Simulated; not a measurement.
The numbers below are computed, except where a source is named.
Species: Lu II. Configuration: [Xe] 4f14 6s1.5 6p0.5 (fractional occupations, a model configuration).

Code: a radial shooting solver on a logarithmic mesh with Libxc functionals. Model: scalar-relativistic Kohn-Sham, PBEsol, spin-unpolarised, spherical densities, point nucleus.

Energy parts (hartree):
total: -14558.6048
kinetic: 15909.0818
electron-nucleus: -35858.9970
Hartree: 5686.7083
exchange-correlation: -295.3979

Orbitals (lengths in bohr, moments of r in powers of bohr; r(90%) holds 90 % of the orbital's charge):
1s: occ. 2; eigenvalue (hartree) -2323.731; r(90%) 0.0351
2s: occ. 2; eigenvalue (hartree) -395.8591; r(90%) 0.127
2p: occ. 6; eigenvalue (hartree) -348.3133; r(90%) 0.119
3s: occ. 2; eigenvalue (hartree) -89.97402; r(90%) 0.312
3p: occ. 6; eigenvalue (hartree) -75.70925; r(90%) 0.318
3d: occ. 10; eigenvalue (hartree) -58.58454; r(90%) 0.299
4s: occ. 2; eigenvalue (hartree) -18.18337; r(90%) 0.687
4p: occ. 6; eigenvalue (hartree) -13.50309; r(90%) 0.739
4d: occ. 10; eigenvalue (hartree) -7.40154; r(90%) 0.824
5s: occ. 2; eigenvalue (hartree) -2.60218; r(90%) 1.69
5p: occ. 6; eigenvalue (hartree) -1.51499; r(90%) 2.03
4f: occ. 14; eigenvalue (hartree) -0.70932; r(90%) 1.24
6s: occ. 1.5; eigenvalue (hartree) -0.42267; r(90%) 4.70
5d: occ. 0; eigenvalue (hartree) -0.36047; r(90%) 3.72
6p: occ. 0.5; eigenvalue (hartree) -0.25441; r(90%) 6.06
7s: occ. 0; eigenvalue (hartree) -0.12380; r(90%) 10.6

The highest occupied level is 6p at -6.923 eV. The configuration is held as typed, so some empty levels lie below it. Summed over all electrons, <r^2> = 59.86 bohr^2, which gives a Langevin (diamagnetic) susceptibility term of -47.4 x 10^-6 cm^3/mol.

Cost: the run behind this needed 0.26 s of wall time on one thread (processor not recorded).
